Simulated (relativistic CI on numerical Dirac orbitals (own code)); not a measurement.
Radial parameters of Ds XVIII

These numbers are calculated, not measured: Dirac-Coulomb-Breit CI, separate exchange-only KLI orbitals for each configuration, model QED (radiative potential, 1s self-energy scaled to tabulated hydrogen-like ionisation energies), unscaled Slater integrals (own radial code, finite nucleus).

Slater integrals F^k, G^k are unscaled and averaged over j, outside the closed core [Xe] 4f14 5d10 6p6; ζ comes from projecting the Hamiltonian with its Breit term on Σ l·s of the shell.

- 5f⁷6s²: F^2(5f,5f) = 151450, F^4(5f,5f) = 102360, F^6(5f,5f) = 76692, ζ(5f) = 14586 cm⁻¹; <r>(5f) = 0.6743, <r^2>(5f) = 0.5196 (bohr units).
- 5f⁹: F^2(5f,5f) = 150080, F^4(5f,5f) = 101350, F^6(5f,5f) = 75896, ζ(5f) = 14225 cm⁻¹; <r>(5f) = 0.6805, <r^2>(5f) = 0.5295 (bohr units).
- 5f⁸6s: F^2(5f,5f) = 150770, F^4(5f,5f) = 101860, F^6(5f,5f) = 76295, ζ(5f) = 14405, G^3(5f,6s) = 60054 cm⁻¹; <r>(5f) = 0.6774, <r^2>(5f) = 0.5245, <r>(6s) = 0.8918, <r^2>(6s) = 0.8818 (bohr units).

Averages of the first 6 configurations, taken without configuration mixing, which lowers the lowest level and can move excited configurations by several eV; other configurations of the list can lie among them:

```
Configuration  Parity  States  Average energy above the lowest level (eV)
       5f⁷6s²     odd    3432                                        25.3
          5f⁹     odd    2002                                       116.8
        5f⁸6s    even    6006                                        69.8
     5f⁶6s²7s    even    6006                                       193.8
    5f⁵6s²7s²     odd    2002                                       371.7
       5f⁷7s²     odd    3432                                       452.0
```

Run time: the run behind this needed 1.8 s of wall time on one thread (processor not recorded).
